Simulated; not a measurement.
## Nudged elastic band run: ClF₃H₅OSiTa

The input (input.yaml):

```yaml
crystal:
  periodic: [false, false, false]
  atoms:
    - { symbol: Ta, position_ang: [-0.404807, 1.068745, -0.375456] }
    - { symbol: Cl, position_ang: [1.902213, 1.071895, -0.091253] }
    - { symbol: F, position_ang: [-0.58663, 1.823579, 1.342672] }
    - { symbol: F, position_ang: [-0.158224, 0.626087, -2.188745] }
    - { symbol: F, position_ang: [-1.452298, 2.485736, -0.977459] }
    - { symbol: O, position_ang: [-1.253928, -0.495858, 0.060275] }
    - { symbol: H, position_ang: [-1.7303, -1.194672, 0.479547] }
    - { symbol: Si, position_ang: [1.84497, -3.785676, 1.977743] }
    - { symbol: H, position_ang: [0.861889, -4.771572, 1.469024] }
    - { symbol: H, position_ang: [3.217215, -4.304134, 1.782387] }
    - { symbol: H, position_ang: [1.596879, -3.547028, 3.418473] }
    - { symbol: H, position_ang: [1.681023, -2.513, 1.23589] }
basis:
  gaussian: { orbitals: def2-SVP }
hamiltonian:
  xc: hf
neb:
  order_check: false
  images: 7
  f_tol: 0.03
  max_iterations: 60
  final_atoms:
    - { symbol: Ta, position_ang: [-0.51703024, -0.41403954, 0.21808443] }
    - { symbol: Cl, position_ang: [3.48858388, 0.30145128, 0.78985051] }
    - { symbol: F, position_ang: [-0.7617357, 0.18248473, 1.99633253] }
    - { symbol: F, position_ang: [0.07543476, -1.09319792, -1.44391528] }
    - { symbol: F, position_ang: [0.33385133, 1.21155413, -0.1685775] }
    - { symbol: O, position_ang: [-2.25835739, -1.01402969, 0.02335819] }
    - { symbol: H, position_ang: [-3.19303619, -1.041738, -0.0930832] }
    - { symbol: Si, position_ang: [0.86146178, -2.44414697, 1.31494517] }
    - { symbol: H, position_ang: [-0.09855802, -3.56632417, 1.47187131] }
    - { symbol: H, position_ang: [1.96747494, -2.87272004, 0.42880628] }
    - { symbol: H, position_ang: [1.39208275, -2.06325942, 2.64265314] }
    - { symbol: H, position_ang: [4.2278301, -0.72193239, 0.95277243] }
  initial_path:
    images:
      - { positions_ang: [[-0.404807, 1.068745, -0.375456], [1.902213, 1.071895, -0.091253], [-0.58663, 1.823579, 1.342672], [-0.158224, 0.626087, -2.188745], [-1.452298, 2.485736, -0.977459], [-1.253928, -0.495858, 0.060275], [-1.7303, -1.194672, 0.479547], [1.84497, -3.785676, 1.977743], [0.861889, -4.771572, 1.469024], [3.217215, -4.304134, 1.782387], [1.596879, -3.547028, 3.418473], [1.681023, -2.513, 1.23589]] }
      - { positions_ang: [[-0.29923864, 0.80556429, -0.27774087], [2.13596374, 0.80037925, -0.05899203], [-0.43952215, 1.36363018, 1.49327192], [-0.11038514, 0.4816304, -2.1201244], [-1.32166825, 2.28865806, -0.72414287], [-1.19318006, -0.80242368, 0.03971057], [-1.71363714, -1.33209415, 0.54678046], [1.60452006, -3.41788796, 1.8405937], [0.66033155, -4.44213636, 1.36270099], [2.98241444, -3.87655229, 1.6119266], [1.38728069, -3.1820921, 3.28034909], [1.8251229, -2.22257365, 1.13876484]] }
      - { positions_ang: [[-0.19367029, 0.54238359, -0.18002574], [2.36971448, 0.52886349, -0.02673107], [-0.2924143, 0.90368136, 1.64387184], [-0.06254627, 0.33717381, -2.05150381], [-1.1910385, 2.09158011, -0.47082673], [-1.13243211, -1.10898935, 0.01914613], [-1.69697428, -1.4695163, 0.61401392], [1.36407012, -3.05009992, 1.7034444], [0.4587741, -4.11270071, 1.25637798], [2.74761388, -3.44897057, 1.4414662], [1.17768238, -2.8171562, 3.14222519], [1.9692228, -1.9321473, 1.04163969]] }
      - { positions_ang: [[-0.08810193, 0.27920288, -0.08231061], [2.60346522, 0.25734774, 0.0055299], [-0.14530645, 0.44373255, 1.79447175], [-0.01470741, 0.19271721, -1.98288321], [-1.06040875, 1.89450217, -0.2175106], [-1.07168417, -1.41555503, -0.0014183], [-1.68031142, -1.60693844, 0.68124738], [1.12362017, -2.68231189, 1.56629511], [0.25721665, -3.78326507, 1.15005498], [2.51281332, -3.02138886, 1.2710058], [0.96808407, -2.45222029, 3.00410128], [2.1133227, -1.64172096, 0.94451453]] }
      - { positions_ang: [[0.01746643, 0.01602217, 0.01540453], [2.83721596, -0.01416801, 0.03779086], [0.0018014, -0.01621627, 1.94507167], [0.03313146, 0.04826062, -1.91426262], [-0.929779, 1.69742422, 0.03580553], [-1.01093622, -1.72212071, -0.02198274], [-1.66364855, -1.74436059, 0.74848084], [0.88317023, -2.31452385, 1.42914581], [0.0556592, -3.45382943, 1.04373197], [2.27801275, -2.59380715, 1.1005454], [0.75848576, -2.08728439, 2.86597737], [2.2574226, -1.35129461, 0.84738937]] }
      - { positions_ang: [[-0.11615774, -0.09149326, 0.0660745], [3.00005794, 0.06473681, 0.22580578], [-0.18908288, 0.03345898, 1.95788689], [0.04370728, -0.23710402, -1.79667578], [-0.61387142, 1.5759567, -0.01529022], [-1.32279151, -1.54509795, -0.01064751], [-2.04599546, -1.56870494, 0.53808983], [0.87774312, -2.34692963, 1.40059565], [0.01710489, -3.48195311, 1.1507668], [2.2003783, -2.66353537, 0.93261062], [0.916885, -2.08127815, 2.81014631], [2.75002447, -1.19395405, 0.87373514]] }
      - { positions_ang: [[-0.24978191, -0.19900868, 0.11674448], [3.16289992, 0.14364164, 0.41382069], [-0.37996715, 0.08313423, 1.9707021], [0.05428311, -0.52246865, -1.67908895], [-0.29796384, 1.45448918, -0.06638598], [-1.6346468, -1.3680752, 0.00068772], [-2.42834237, -1.3930493, 0.32769882], [0.87231601, -2.37933541, 1.37204549], [-0.02144941, -3.5100768, 1.25780164], [2.12274385, -2.73326359, 0.76467584], [1.07528425, -2.07527191, 2.75431526], [3.24262635, -1.0366135, 0.9000809]] }
      - { positions_ang: [[-0.38340607, -0.30652411, 0.16741445], [3.3257419, 0.22254646, 0.6018356], [-0.57085142, 0.13280948, 1.98351732], [0.06485894, -0.80783329, -1.56150211], [0.01794375, 1.33302165, -0.11748174], [-1.9465021, -1.19105244, 0.01202295], [-2.81068928, -1.21739365, 0.11730781], [0.86688889, -2.41174119, 1.34349533], [-0.06000372, -3.53820049, 1.36483647], [2.0451094, -2.80299182, 0.59674106], [1.2336835, -2.06926566, 2.6984842], [3.73522822, -0.87927295, 0.92642667]] }
      - { positions_ang: [[-0.51703024, -0.41403954, 0.21808443], [3.48858388, 0.30145128, 0.78985051], [-0.7617357, 0.18248473, 1.99633253], [0.07543476, -1.09319792, -1.44391528], [0.33385133, 1.21155413, -0.1685775], [-2.25835739, -1.01402969, 0.02335819], [-3.19303619, -1.041738, -0.0930832], [0.86146178, -2.44414697, 1.31494517], [-0.09855802, -3.56632417, 1.47187131], [1.96747494, -2.87272004, 0.42880628], [1.39208275, -2.06325942, 2.64265314], [4.2278301, -0.72193239, 0.95277243]] }
```

Command:

```bash
$ dft run input.yaml --threads 4 --pin off --max-ram 5120MiB --backend cpu --events-out ev --progress --plain --runs-dir out
```

Output, in part (warnings, iteration lines):

```
NEB end point (image 0): max|allowed force component| = 1.134e-2 eV/Å (the criterion of neb.relax_end_points is 1.000e-2)
NEB end point (image 8): max|allowed force component| = 1.759e-2 eV/Å (the criterion of neb.relax_end_points is 1.000e-2)
NEB iter   1: max|band force component| = 1.262e1 eV/Å  barrier→ = 7.0722 eV  barrier← = 5.4277 eV  Δτ_max = 0.2000 Å  (386 SCF iters)
NEB iter   2: max|band force component| = 2.604e0 eV/Å  barrier→ = 4.9944 eV  barrier← = 3.3499 eV  Δτ_max = 0.2000 Å  (308 SCF iters)
NEB iter   3: max|band force component| = 2.342e0 eV/Å  barrier→ = 4.0160 eV  barrier← = 2.3716 eV  Δτ_max = 0.2000 Å  (288 SCF iters)
NEB iter   4: max|band force component| = 2.417e0 eV/Å  barrier→ = 3.0052 eV  barrier← = 1.3607 eV  Δτ_max = 0.1019 Å  (290 SCF iters)
NEB iter   5: max|band force component| = 1.532e0 eV/Å  barrier→ = 2.6511 eV  barrier← = 1.0066 eV  Δτ_max = 0.2000 Å  (282 SCF iters)
NEB iter   6: max|band force component| = 1.384e0 eV/Å  barrier→ = 2.6269 eV  barrier← = 0.9824 eV  Δτ_max = 0.2000 Å  (295 SCF iters)
NEB iter   7: max|band force component| = 1.256e0 eV/Å  barrier→ = 2.5853 eV  barrier← = 0.9409 eV  Δτ_max = 0.2000 Å  (289 SCF iters)
NEB iter   8: max|band force component| = 8.704e-1 eV/Å  barrier→ = 2.5101 eV  barrier← = 0.8656 eV  Δτ_max = 0.2000 Å  (277 SCF iters)
NEB iter   9: max|band force component| = 7.466e-1 eV/Å  barrier→ = 2.5086 eV  barrier← = 0.8641 eV  Δτ_max = 0.1978 Å  (289 SCF iters)
NEB iter  10: max|band force component| = 5.398e-1 eV/Å  barrier→ = 2.5567 eV  barrier← = 0.9122 eV  Δτ_max = 0.2000 Å  (280 SCF iters)
NEB iter  11: max|band force component| = 7.639e-1 eV/Å  barrier→ = 2.5637 eV  barrier← = 0.9192 eV  Δτ_max = 0.1012 Å  (281 SCF iters)
NEB iter  12: max|band force component| = 5.808e-1 eV/Å  barrier→ = 2.5038 eV  barrier← = 0.8593 eV  Δτ_max = 0.1026 Å  (287 SCF iters)
NEB iter  13: max|band force component| = 5.396e-1 eV/Å  barrier→ = 2.4550 eV  barrier← = 0.8105 eV  CI = image 5  Δτ_max = 0.1025 Å  (287 SCF iters)
NEB iter  14: max|band force component| = 7.378e-1 eV/Å  barrier→ = 2.4683 eV  barrier← = 0.8239 eV  CI = image 5  Δτ_max = 0.1033 Å  (285 SCF iters)
NEB iter  15: max|band force component| = 9.312e-1 eV/Å  barrier→ = 2.4735 eV  barrier← = 0.8291 eV  CI = image 5  Δτ_max = 0.1000 Å  (285 SCF iters)
NEB iter  16: max|band force component| = 1.101e0 eV/Å  barrier→ = 2.4548 eV  barrier← = 0.8103 eV  CI = image 5  Δτ_max = 0.1997 Å  (287 SCF iters)
NEB iter  17: max|band force component| = 1.390e0 eV/Å  barrier→ = 2.4189 eV  barrier← = 0.7744 eV  CI = image 5  Δτ_max = 0.2000 Å  (282 SCF iters)
NEB iter  18: max|band force component| = 2.082e0 eV/Å  barrier→ = 2.5186 eV  barrier← = 0.8741 eV  CI = image 5  Δτ_max = 0.1974 Å  (292 SCF iters)
NEB iter  19: max|band force component| = 2.542e0 eV/Å  barrier→ = 2.7124 eV  barrier← = 1.0679 eV  CI = image 5  Δτ_max = 0.2000 Å  (289 SCF iters)
NEB iter  20: max|band force component| = 3.089e0 eV/Å  barrier→ = 2.7407 eV  barrier← = 1.0962 eV  CI = image 5  Δτ_max = 0.1969 Å  (284 SCF iters)
NEB iter  21: max|band force component| = 2.668e0 eV/Å  barrier→ = 2.6583 eV  barrier← = 1.0138 eV  CI = image 5  Δτ_max = 0.2000 Å  (290 SCF iters)
NEB iter  22: max|band force component| = 2.337e0 eV/Å  barrier→ = 2.5543 eV  barrier← = 0.9098 eV  CI = image 5  Δτ_max = 0.2000 Å  (291 SCF iters)
NEB iter  23: max|band force component| = 2.580e0 eV/Å  barrier→ = 2.7066 eV  barrier← = 1.0621 eV  CI = image 5  Δτ_max = 0.2000 Å  (282 SCF iters)
NEB iter  24: max|band force component| = 3.422e0 eV/Å  barrier→ = 3.0321 eV  barrier← = 1.3876 eV  CI = image 5  Δτ_max = 0.2000 Å  (281 SCF iters)
NEB iter  25: max|band force component| = 3.547e0 eV/Å  barrier→ = 3.2601 eV  barrier← = 1.6156 eV  CI = image 5  Δτ_max = 0.2000 Å  (287 SCF iters)
NEB iter  26: max|band force component| = 3.526e0 eV/Å  barrier→ = 3.4060 eV  barrier← = 1.7615 eV  CI = image 5  Δτ_max = 0.2000 Å  (288 SCF iters)
NEB iter  27: max|band force component| = 3.267e0 eV/Å  barrier→ = 3.4488 eV  barrier← = 1.8043 eV  CI = image 5  Δτ_max = 0.2000 Å  (288 SCF iters)
NEB iter  28: max|band force component| = 2.974e0 eV/Å  barrier→ = 3.4971 eV  barrier← = 1.8526 eV  CI = image 5  Δτ_max = 0.2000 Å  (292 SCF iters)
NEB iter  29: max|band force component| = 3.930e0 eV/Å  barrier→ = 3.7361 eV  barrier← = 2.0917 eV  CI = image 5  Δτ_max = 0.1985 Å  (289 SCF iters)
NEB iter  30: max|band force component| = 4.276e0 eV/Å  barrier→ = 3.4832 eV  barrier← = 1.8387 eV  CI = image 5  Δτ_max = 0.2000 Å  (294 SCF iters)
NEB iter  31: max|band force component| = 5.151e0 eV/Å  barrier→ = 4.0140 eV  barrier← = 2.3695 eV  CI = image 5  Δτ_max = 0.2000 Å  (288 SCF iters)
NEB iter  32: max|band force component| = 5.764e0 eV/Å  barrier→ = 4.2580 eV  barrier← = 2.6135 eV  CI = image 5  Δτ_max = 0.2000 Å  (289 SCF iters)
NEB iter  33: max|band force component| = 5.759e0 eV/Å  barrier→ = 4.5501 eV  barrier← = 2.9056 eV  CI = image 5  Δτ_max = 0.2000 Å  (285 SCF iters)
NEB iter  34: max|band force component| = 6.312e0 eV/Å  barrier→ = 5.0794 eV  barrier← = 3.4349 eV  CI = image 5  Δτ_max = 0.1965 Å  (288 SCF iters)
NEB iter  35: max|band force component| = 8.295e0 eV/Å  barrier→ = 5.9339 eV  barrier← = 4.2894 eV  CI = image 5  Δτ_max = 0.1960 Å  (284 SCF iters)
NEB iter  36: max|band force component| = 9.108e0 eV/Å  barrier→ = 6.4809 eV  barrier← = 4.8364 eV  CI = image 5  Δτ_max = 0.1988 Å  (286 SCF iters)
NEB iter  37: max|band force component| = 9.004e0 eV/Å  barrier→ = 6.6389 eV  barrier← = 4.9945 eV  CI = image 5  Δτ_max = 0.2000 Å  (287 SCF iters)
NEB iter  38: max|band force component| = 8.581e0 eV/Å  barrier→ = 7.2096 eV  barrier← = 5.5651 eV  CI = image 5  Δτ_max = 0.2000 Å  (284 SCF iters)
NEB iter  39: max|band force component| = 7.832e0 eV/Å  barrier→ = 7.4749 eV  barrier← = 5.8304 eV  CI = image 5  Δτ_max = 0.2000 Å  (291 SCF iters)
NEB iter  40: max|band force component| = 6.276e0 eV/Å  barrier→ = 7.8299 eV  barrier← = 6.1854 eV  CI = image 5  Δτ_max = 0.1981 Å  (291 SCF iters)
NEB iter  41: max|band force component| = 3.109e0 eV/Å  barrier→ = 6.3422 eV  barrier← = 4.6977 eV  CI = image 5  Δτ_max = 0.1954 Å  (291 SCF iters)
NEB iter  42: max|band force component| = 2.811e0 eV/Å  barrier→ = 5.8351 eV  barrier← = 4.1906 eV  CI = image 5  Δτ_max = 0.1964 Å  (286 SCF iters)
NEB iter  43: max|band force component| = 1.580e0 eV/Å  barrier→ = 5.3640 eV  barrier← = 3.7195 eV  CI = image 5  Δτ_max = 0.2000 Å  (291 SCF iters)
NEB iter  44: max|band force component| = 2.391e0 eV/Å  barrier→ = 4.8488 eV  barrier← = 3.2043 eV  CI = image 5  Δτ_max = 0.1005 Å  (292 SCF iters)
NEB iter  45: max|band force component| = 1.783e0 eV/Å  barrier→ = 4.8270 eV  barrier← = 3.1825 eV  CI = image 5  Δτ_max = 0.1997 Å  (285 SCF iters)
NEB iter  46: max|band force component| = 7.754e-1 eV/Å  barrier→ = 4.7567 eV  barrier← = 3.1122 eV  CI = image 5  Δτ_max = 0.2000 Å  (290 SCF iters)
NEB iter  47: max|band force component| = 8.907e-1 eV/Å  barrier→ = 4.6452 eV  barrier← = 3.0007 eV  CI = image 5  Δτ_max = 0.0997 Å  (287 SCF iters)
NEB iter  48: max|band force component| = 8.421e-1 eV/Å  barrier→ = 4.6729 eV  barrier← = 3.0284 eV  CI = image 5  Δτ_max = 0.1857 Å  (289 SCF iters)
NEB iter  49: max|band force component| = 7.374e-1 eV/Å  barrier→ = 4.6085 eV  barrier← = 2.9640 eV  CI = image 5  Δτ_max = 0.2000 Å  (287 SCF iters)
NEB iter  50: max|band force component| = 1.280e0 eV/Å  barrier→ = 4.5902 eV  barrier← = 2.9457 eV  CI = image 5  Δτ_max = 0.1040 Å  (288 SCF iters)
NEB iter  51: max|band force component| = 9.221e-1 eV/Å  barrier→ = 4.4789 eV  barrier← = 2.8344 eV  CI = image 5  Δτ_max = 0.1975 Å  (286 SCF iters)
NEB iter  52: max|band force component| = 5.719e-1 eV/Å  barrier→ = 4.3747 eV  barrier← = 2.7302 eV  CI = image 5  Δτ_max = 0.2000 Å  (282 SCF iters)
NEB iter  53: max|band force component| = 1.016e0 eV/Å  barrier→ = 4.3452 eV  barrier← = 2.7007 eV  CI = image 5  Δτ_max = 0.1014 Å  (286 SCF iters)
NEB iter  54: max|band force component| = 5.030e-1 eV/Å  barrier→ = 4.3680 eV  barrier← = 2.7235 eV  CI = image 5  Δτ_max = 0.2000 Å  (285 SCF iters)
NEB iter  55: max|band force component| = 5.716e-1 eV/Å  barrier→ = 4.3411 eV  barrier← = 2.6967 eV  CI = image 5  Δτ_max = 0.0998 Å  (290 SCF iters)
NEB iter  56: max|band force component| = 3.378e-1 eV/Å  barrier→ = 4.3285 eV  barrier← = 2.6840 eV  CI = image 5  Δτ_max = 0.1010 Å  (284 SCF iters)
NEB iter  57: max|band force component| = 3.701e-1 eV/Å  barrier→ = 4.3237 eV  barrier← = 2.6792 eV  CI = image 5  Δτ_max = 0.0506 Å  (289 SCF iters)
NEB iter  58: max|band force component| = 2.975e-1 eV/Å  barrier→ = 4.3090 eV  barrier← = 2.6646 eV  CI = image 5  Δτ_max = 0.0252 Å  (291 SCF iters)
NEB iter  59: max|band force component| = 2.975e-1 eV/Å  barrier→ = 4.2976 eV  barrier← = 2.6532 eV  CI = image 5  Δτ_max = 0.0250 Å  (290 SCF iters)
NEB iter  60: max|band force component| = 2.743e-1 eV/Å  barrier→ = 4.2889 eV  barrier← = 2.6444 eV  CI = image 5  Δτ_max = 0.0504 Å  (288 SCF iters)
Error: NEB band did not converge after 60 iterations: max|band force component| = 2.74e-1 eV/Å (threshold 3.0e-2); raise `neb.max_iterations` in a new run, which can start from the last band evaluated (`neb.initial_path`, with `crystal.atoms` and `neb.final_atoms` set to its first and last images), …
```

The run ended unconverged. The band didn't meet its force threshold, so its energies are provisional: the largest band force was still 0.27 eV/Å, and over the last iterations the top moved between 4.29 and 4.31 eV. Neighbouring images lie up to 2.9 Å apart, so the band is torn or far too coarse. Inner images lie below an end point, which means an intermediate or an end that isn't the lowest structure nearby. The orbitals stay closed-shell, which can raise the energy where a bond breaks towards radicals; this wasn't checked here.

Final band (atoms are numbered from 1 in the order of the input):

```
image  path coordinate (Å)  energy (eV)  Ta1–Cl2 (Å)  Si8–H12 (Å)  Ta1–Si8 (Å)
    0                 0.00         0.00         2.32         1.48         5.85
    1                 2.86        -0.02         2.32         1.48         5.11
    2                 5.72        -0.01         2.32         1.48         5.28
    3                 8.58         0.14         2.37         1.48         4.69
    4                11.44         0.23         2.37         1.49         3.75
    5                14.30         4.29         2.71         2.06         2.79
    6                17.19         1.73         3.67         3.19         2.70
    7                20.08         1.66         4.36         4.35         2.68
    8                22.96         1.64         4.11         3.80         2.69
```

Time of the run: 11 min on 4 threads of Arm Neoverse V2 (shared host), peak memory 0.47 GiB.
